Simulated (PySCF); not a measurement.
Constitutional and geometric isomers with formula CH8Si3. All species are isolated molecules in the gas phase. One relaxed conformer stands for each flexible species; it need not be the lowest. Strings in code marks are SMILES. All members: neutral, multiplicity 1. Level: PBE-D3(BJ)/def2-TZVP // PBE0-D3(BJ)/def2-TZVP (PySCF). Delta-SCF ions had no search for a lower state.  The removal energy is E(N − 1 electrons) − E(N electrons) at the parent's geometry; ε(HOMO) is measured against the vacuum level.

```tsv
species	−ε(HOMO) (eV)	vertical ionisation energy (Delta-SCF) (eV)
`C[Si](=[SiH2])[SiH3]`	4.92	withheld
`C/[SiH]=[SiH]/[SiH3]`	4.96	7.48
`[SiH2]=[SiH]C[SiH3]` (Si–Si–C–Si torsion 71°)	5.04	7.60
`C[SiH2][SiH]=[SiH2]` (C–Si–Si–Si torsion 105°)	5.12	7.67
`[SiH3][Si@@H]1C[SiH2]1`	5.70	8.40
`[SiH3]/C=[SiH]\[SiH3]`	5.89	8.54
`[SiH2]=C([SiH3])[SiH3]`	6.15	8.75
`C1[SiH2][SiH2][SiH2]1`	6.15	8.82
```

Q: Fit vertical ionisation energy (Delta-SCF) = a + b·x to the 7 complete rows by least squares, with x = −ε(HOMO) in eV. Give a, b and the rms residual, and predict the withheld value.

A: Means of the 7 rows: x̄ = 5.5729, ȳ = 8.18 eV. Σ(x − x̄)² = 1.6475 and Σ(x − x̄)(y − ȳ) = 1.8095, so b = 1.098 and a = ȳ − b·x̄ = 2.061 eV. The rms residual is 0.041 eV. At x = 4.92 the line gives 7.46 eV, outside the range of the fitted rows. The run for `C[Si](=[SiH2])[SiH3]` gave 7.45 eV, so the line is off by 0.01 eV, within twice the rms residual.

Codes: PySCF.
